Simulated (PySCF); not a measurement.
Geometry (Å), atoms numbered from 1 in this order:
```xyz
18

Zr    0.103    0.506   -0.013
C     0.124    2.695   -0.292
C    -1.432    0.063    1.508
C    -0.496   -0.364   -1.950
S     2.348   -0.236    0.685
Si    1.642   -2.245    0.696
H     0.900    3.002   -1.016
H    -0.850    3.054   -0.673
H     0.324    3.222    0.659
H    -2.188   -0.646    1.124
H    -1.953    1.001    1.779
H    -1.010   -0.365    2.435
H     0.277   -1.014   -2.397
H    -0.697    0.458   -2.664
H    -1.422   -0.961   -1.855
H     0.182   -2.199    0.318
H     1.744   -2.866    2.047
H     2.347   -3.088   -0.312
```

Geometry: PBE0-D3(BJ)/def2-SVP; GIAO absolute shieldings from PySCF, gas phase, scalar relativity only through the core potential, averaged over equivalent atoms.

At PBE0/pcSseg-1 (def2-TZVP on Zr) (199 basis functions, 47 s wall time on 1 thread of an Arm Neoverse V1, shared host):
```
                           atoms  σ (ppm)
                        C2/C3/C4    134.6
                              S5    464.3
                             Si6    423.2
                     H16/H17/H18    26.33
H7/H8/H9/H10/H11/H12/H13/H14/H15    30.09
```

Predict the values at wB97X-D/pcSseg-1 (def2-TZVP on Zr) on the same geometry.

## Answers


```csv
atoms,σ at wB97X-D/pcSseg-1 (def2-TZVP on Zr),change
C2/C3/C4,136.8,+2.2
S5,482.6,+18.3
Si6,422.7,-0.5
H16/H17/H18,26.57,+0.24
H7/H8/H9/H10/H11/H12/H13/H14/H15,30.28,+0.19
```

The largest change is at S5 (sulfur bonded to Si, Zr). Cost: 199 basis functions, 44 s wall time on 1 thread of an Arm Neoverse V1, shared host.

Zr is described by an effective core potential, so it has no shielding of its own here; spin–orbit effects on the atoms bonded to it, which can be large, are absent, and the values of these neighbours are rough.
